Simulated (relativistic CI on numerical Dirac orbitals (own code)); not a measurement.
Mg⁴⁺ to Ra⁴⁺: a trend down a group

Calculated at this level of theory: Dirac-Coulomb-Breit CI, KLI orbitals optimised for each configuration, a model potential for QED, unscaled Slater integrals (own radial code, finite nucleus).

Each species is treated in one configuration, given outside its closed core. Radial values are for the open shell of highest l, unscaled and averaged over j; ζ includes the Breit term. Labels give the leading LS character, summed over repeated terms.

| Ion | Configuration | Its lowest level | LS weight (%) | g_J | g√(J(J+1)) | Next level | E (cm⁻¹) | ζ (cm⁻¹) |
| --- | --- | --- | --- | --- | --- | --- | --- | --- |
| Mg⁴⁺ | 2p4 | 3P_2 | 100 | 1.500 | 3.67 | 3P_1 | 1767.6 | 1637 |
| Ca⁴⁺ | 3p4 | ? | ? | ? | ? | ? | ? | ? |
| Sr⁴⁺ | 4p4 | 3P_2 | 95 | 1.476 | 3.62 | 3P_1 | 8170.6 | 7071 |
| Ba⁴⁺ | 5p4 | 3P_2 | 88 | 1.438 | 3.52 | 3P_0 | 12546 | 12850 |
| Ra⁴⁺ | 6p4 | 3P_2 | 76 | 1.380 | 3.38 | 1S_0 | 15647 | 35990 |

Question: Fill in the row of Ca⁴⁺.

Answer: Its lowest level 3P_2; LS weight (%) 99; g_J 1.498; g√(J(J+1)) 3.67; Next level 3P_1; E (cm⁻¹) 2411.1; ζ (cm⁻¹) 2290.

ζ grows 22-fold down the group, which carries the coupling from LS towards jj.

Timing: 5 timed runs behind this took 0.07 to 0.21 s of wall time each (median 0.11 s), on one thread (processor not recorded).
